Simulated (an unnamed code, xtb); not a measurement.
One start relaxed at several levels (xtb for GFN2-xTB, else the unnamed code in def2-TZVP; the unnamed code runs restricted): C2H8OSi (intended: SMILES CC[SiH2]O), torsions set: C1-C2-Si3-O4 = -60 deg, H5-C1-C2-Si3 = 180 deg, C2-Si3-O4-H12 = 60 deg.

```xyz
12

C     -0.3233    -0.6305     1.2569
C     -0.0382    -0.8845    -0.2174
Si     0.5580     0.6771    -1.0654
O     -0.6428     1.8979    -0.9440
H     -0.6739    -1.5701     1.7332
H     -1.1150     0.1407     1.3707
H      0.5987    -0.2926     1.7766
H      0.7441    -1.6664    -0.3155
H     -0.9629    -1.2370    -0.7209
H      1.7953     1.1416    -0.4210
H      0.8246     0.3903    -2.4827
H     -0.7644     2.0333     0.0295
```
Charge 0, spin multiplicity 1.

Bonds are judged by distance (1.2 times the sum of covalent radii, 1.32 for bridging hydrogen, 1.5 where pieces are held stiffly; atoms across a flat four-ring of two O, N, S or halogen bridges, and doubly bridged s-block atoms, are not joined).

| level | first stationary point | lowering from it (kcal/mol) | final structure | point group | C–C bonds (Å) | C–Si bonds (Å) | O–Si bonds (Å) | lowest mode (cm⁻¹) | rough cost (core-s, shared machine) |
|---|---|---|---|---|---|---|---|---|---|
| GFN2-xTB | minimum | 0.0 | same bonds | C1 | 1.527 | 1.906 | 1.627 | 57 | - |
| PBE | minimum | 0.0 | same bonds | C1 | 1.536 | 1.882 | 1.672 | 84 | 300 |
| PBE0 | minimum | 0.0 | same bonds | C1 | 1.527 | 1.869 | 1.653 | 86 | 500 |

GFN2-xTB: Another start of this set ends 0.74 kcal/mol lower at this level (same bonds; that end against this one: sorted bond angles differing by up to 9°; C–C–Si–O torsions 180° against 60°; Cs).
PBE: Another start of this set ends 0.37 kcal/mol lower at this level (same bonds; that end against this one: another conformation, C–Si–O–H torsions 175° against 77°; C1).
PBE0: Another start of this set ends 0.45 kcal/mol lower at this level (same bonds; that end against this one: another conformation, C–Si–O–H torsions 175° against 80°; C1).
